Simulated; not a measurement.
The numbers below are computed, except where a source is named.
Species: Zr XL. Configuration: 2p1 (not the ground configuration).

Code: a radial shooting solver on a logarithmic mesh with Libxc functionals. Model: Dirac Kohn-Sham, PBE, spin-unpolarised, spherical densities, point nucleus; open shells fill j = l - 1/2 first.

Energy parts (Ry):
total: -409.66787
kinetic: 432.81973
electron-nucleus: -843.97196
Hartree: 7.54185
exchange-correlation: -6.05749

Orbitals (lengths in bohr, moments of r in powers of bohr):
| orbital | occ. | eigenvalue (Ry) | <r^2> |
|---|---|---|---|
| 2p1/2 | 1 | -403.7921 | 0.01758 |
| 2p3/2 | 0 | -394.8571 | 0.01855 |

The highest occupied level is 2p1/2 at -5493.9 eV. The density falls to 0.001 e/bohr^3 at r = 0.44 bohr. Summed over all electrons, <r^2> = 0.01758 bohr^2, which gives a Langevin (diamagnetic) susceptibility term of -0.0139 x 10^-6 cm^3/mol.

The calculation behind this needed 0.02 s of wall time on one thread (processor not recorded).
